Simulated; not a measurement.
Starting geometry of a relaxation: C2H8GaN (intended: SMILES CN[CH2][GaH2]), H5 moved onto Ga4.

```xyz
12

C     -1.3373     1.2109     0.3528
N     -1.2654    -0.2370     0.2821
C     -0.1866    -0.7048    -0.5410
Ga     1.5720    -0.1485     0.0442
H      1.0046    -0.6194     1.4416
H     -1.0574     1.7022    -0.5971
H     -0.6556     1.6322     1.1181
H     -2.1627    -0.5914    -0.1451
H     -0.2608    -1.8214    -0.5307
H     -0.4261    -0.4240    -1.5996
H      2.7923    -1.2414    -0.1744
H      1.9829     1.2426     0.3491
```
Charge 0, spin multiplicity 1.

Method: B3LYP (VWN5)/def2-TZVP, restricted.

After 31 energy evaluations the energy has fallen by 504.6 kJ/mol and it keeps the bonding that the shown geometry already has, which is not the intended one. The end point (C1): minimum.

Final geometry:
Bonds (Å): C1–N2 1.292, C1–H6 1.078, C1–H7 1.080, N2–C3 1.397, N2–H8 1.017, C3–Ga4 2.216, C3–H9 1.085, C3–H10 1.084, Ga4–H5 1.602, Ga4–H11 1.582, Ga4–H12 1.596; angles (°): N2–C1–H6 119.3, N2–C1–H7 119.3, H6–C1–H7 121.3, C1–N2–C3 130.0, C1–N2–H8 115.9, C3–N2–H8 113.3, N2–C3–Ga4 102.3, N2–C3–H9 111.5, N2–C3–H10 112.6, Ga4–C3–H9 105.0, Ga4–C3–H10 109.5, H9–C3–H10 114.8, C3–Ga4–H5 98.9, C3–Ga4–H11 104.4, C3–Ga4–H12 97.0, H5–Ga4–H11 117.1, H5–Ga4–H12 114.1, H11–Ga4–H12 119.6.

Another start of this set ends 161.0 kJ/mol lower at this level (bonds 1 C–C, 4 C–H, 1 C–N, 3 Ga–H, 1 Ga–N, 1 H–N; Cs). Bonds are judged by distance (1.2 times the sum of covalent radii, 1.32 for bridging hydrogen, 1.5 where pieces are held stiffly; atoms across a flat four-ring of two O, N, S or halogen bridges, and doubly bridged s-block atoms, are not joined).
